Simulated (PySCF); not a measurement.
# Static response to an electric field

C₇H₄FNO.
Structure used (GFN2-xTB), in Å, numbered top down from 1:
```xyz
14
C7H4FNO angstrom
F      2.8033    1.4755   -0.3918
C      1.6718    0.7681   -0.2055
C      1.7912   -0.5778    0.1398
C      0.6687   -1.3524    0.3425
C     -0.5677   -0.7382    0.1894
N     -1.8531   -1.2165    0.3173
C     -2.6032   -0.2085    0.0626
O     -1.9685    0.9448   -0.2355
C     -0.6538    0.6271   -0.1599
C      0.4625    1.4160   -0.3672
H      2.7800   -0.9955    0.2439
H      0.7379   -2.3932    0.6094
H     -3.6757   -0.2076    0.0674
H      0.4059    2.4576   -0.6346
```

Level: CAM-B3LYP/def2-SVPD (PySCF), static field, nuclei fixed, core orbitals frozen in the response. The polarisability tensor in these axes (au):

```
x   118.31   2.63  -0.95
y     2.63  87.30  -9.90
z    -0.95  -9.90  51.28
```

Diagonalise the tensor; give its mean and Δα, where Δα² is half the sum of the squared differences of the eigenvalues.

Principal values 48.74, 89.57 and 118.58 au; mean 85.63 au = 12.69 Å³ = 14.12 × 10⁻⁴⁰ C²·m²/J; Δα = 60.77 au (71 % of the mean).

What is the dipole moment, and where does it point?

(-0.82, 0.27, -0.07) D, 0.87 D in size, pointing from the negative to the positive side. Measured along this direction, the outermost atoms are H11 at the negative end and H13 at the positive end.

Find the Langevin capture rate constant for NH4+ (18.034 u) meeting this molecule (137.028 u), k = 2.342 × 10⁻⁹ cm³/s × √(α in Å³ / reduced mass in u).

The reduced mass is 15.94 u, so k = 2.09 × 10⁻⁹ cm³/s. The formula leaves out the permanent dipole, which adds to the capture rate.

Give the eigenvalues of the traceless quadrupole moment Θ = ½Σq(3rr − r²1), origin at the centre of nuclear charge.

-8.64, -2.30, 10.94 D·Å. The values depend on the origin, since the dipole doesn't vanish. The electronic extent ⟨r²⟩ about the same centre is 1272 bohr², a root-mean-square distance of 2.26 Å for the 70 electrons.

What depolarisation ratio follows for Rayleigh scattering of linearly polarised light, taking the static tensor?

ρ = 3Δα²/(45ᾱ² + 4Δα²) = 11078.4/(329968 + 14771.1) = 0.0321.

Isolated species at its GFN2-xTB geometry, gas phase.

Time and hardware: the TDDFT CAM-B3LYP/def2-SVPD run behind this (14 atoms in its input) needed 1.8 min of wall time on one thread (processor not recorded).
